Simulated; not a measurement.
Dispersion coefficients C6 (hartree bohr^6) between ground-configuration atoms and ions, from the Casimir-Polder integral (3/pi) of alpha_A(iw) alpha_B(iw). Calculated with a radial shooting solver on a logarithmic mesh with Libxc functionals: scalar-relativistic Kohn-Sham, LDA (Slater exchange, VWN5 correlation), spin-polarised, spherical densities, finite nucleus; open shells are filled with parallel spins first; Fermi nuclear charge, rms radius of each element as measured or else 0.836 A^(1/3) + 0.57 fm. Response by self-consistent Sternheimer equations with the Hartree and adiabatic LDA kernel, the relativistic mass of each level held fixed and spin-orbit coupling left out.

C6       Ca    Ca+   Ca2+   Ca3+   Ca4+   Ca5+   Ca6+
Ca     1953
Ca+   946.9  462.2
Ca2+  88.12  47.28  11.09
Ca3+  67.43  36.30  8.694  6.826
Ca4+  53.60  28.88  6.956  5.464  4.375
Ca5+  44.04  23.69  5.656  4.442  3.557  2.892
Ca6+  37.04  19.87  4.663  3.660  2.930  2.383  1.965

Static polarisabilities (bohr^3): Ca ([Ar] 4s2) 146.5, Ca+ ([Ar] 4s1) 67.60, Ca2+ ([Ar]) 3.344, Ca3+ ([Ne] 3s2 3p5) 2.536, Ca4+ ([Ne] 3s2 3p4) 2.014, Ca5+ ([Ne] 3s2 3p3) 1.664, Ca6+ ([Ne] 3s2 3p2) 1.411. The combination rule 2 Ca Cb / ((alpha_b/alpha_a) Ca + (alpha_a/alpha_b) Cb) gives 4.667 for Ca6+-Ca2+, against 4.663 from the integral.

Timing: 7 timed runs behind this took 1 to 8.5 s of wall time each (median 1.4 s), on one thread (processor not recorded).
